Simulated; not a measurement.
Values are calculated unless marked as measured or tabulated.
No+, 101 electrons, occupied as [Rn] 5f14 7p1 (not the ground configuration).

Code: a radial shooting solver on a logarithmic mesh with Libxc functionals. Model: scalar-relativistic Kohn-Sham, PBE, spin-polarised, spherical densities, point nucleus; open shells are filled with parallel spins first (spin-orbit coupling, left out, can overturn this in heavy ions).

Energy parts (eV):
part                       energy
total                  -995721.01
kinetic                1239372.56
electron-nucleus      -2583620.57
Hartree                 364093.10
exchange-correlation    -15566.11

Orbitals (lengths in bohr, moments of r in powers of bohr; r(90%) holds 90 % of the orbital's charge):
orbital  occ.  eigenvalue (eV)   <1/r>  r(90%)
1s up       1        -150484.2   151.4  0.0217
1s down     1        -150484.2   151.4  0.0217
2s up       1        -29323.73   35.68  0.0763
2s down     1        -29323.73   35.68  0.0763
2p up       3        -23262.09   27.63  0.0770
2p down     3        -23262.09   27.63  0.0770
3s up       1        -7640.679   12.96   0.185
3s down     1        -7640.679   12.96   0.185
3p up       3        -5999.121   10.75   0.199
3p down     3        -5999.120   10.75   0.199
3d up       5        -4815.630   9.832   0.188
3d down     5        -4815.629   9.832   0.188
4s up       1        -2061.906   5.674   0.385
4s down     1        -2061.904   5.674   0.385
4p up       3        -1529.189   4.814   0.426
4p down     3        -1529.187   4.814   0.426
4d up       5        -1078.087   4.337   0.450
4d down     5        -1078.085   4.337   0.450
4f up       7        -627.7831   3.996   0.451
4f down     7        -627.7812   3.996   0.451
5s up       1        -482.7106   2.636   0.767
5s down     1        -482.7083   2.636   0.767
5p up       3        -311.2184   2.217   0.882
5p down     3        -311.2178   2.217   0.882
5d up       5        -155.4043   1.864    1.04
5d down     5        -155.4021   1.864    1.04
6s up       1         -73.0273   1.107    1.72
6s down     1         -72.9974   1.107    1.71
6p up       3         -34.5733  0.8296    2.27
6p down     3         -34.5103  0.8306    2.26
5f up       7         -14.7126   1.282    1.70
5f down     7         -14.6886   1.283    1.69
7p up       1          -6.4051  0.2573    6.83

The highest occupied level is 7p up at -6.405 eV. The density falls to 0.001 e/bohr^3 at r = 4.70 bohr. Summed over all electrons, <r^2> = 76.61 bohr^2, which gives a Langevin (diamagnetic) susceptibility term of -60.7 x 10^-6 cm^3/mol. Spin moment in Bohr magnetons: 1.

Run time: the calculation behind this took 0.27 s (wall time) on one thread (processor not recorded).
